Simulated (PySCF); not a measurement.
Method: PBE0-D4/def2-TZVP // PBE0-D4/def2-SVP (PySCF). Isolated molecules, 0 K electronic values unless said otherwise. Excitations are Tamm–Dancoff values on a coarser integration grid. The basis has no diffuse functions, so Rydberg states are missing or too high.

Reference species: [In(H)3(CH3CN)] (neutral, multiplicity 1).

- S1 oscillator strength = 0.000
- S1 excitation (TDA) = 5.79 eV
- HOMO = -7.12 eV

Changed species: [In(H)3(NCH)] (adduct with NCH; the reference has adduct with CH3CN).

Q: Give the shifts of the S1 oscillator strength, S1 excitation (TDA) and HOMO.

A: the S1 oscillator strength hardly moves; the S1 excitation (TDA) drops by 0.39 eV, to 5.40 eV; the HOMO falls by 0.24 eV, to -7.36 eV.
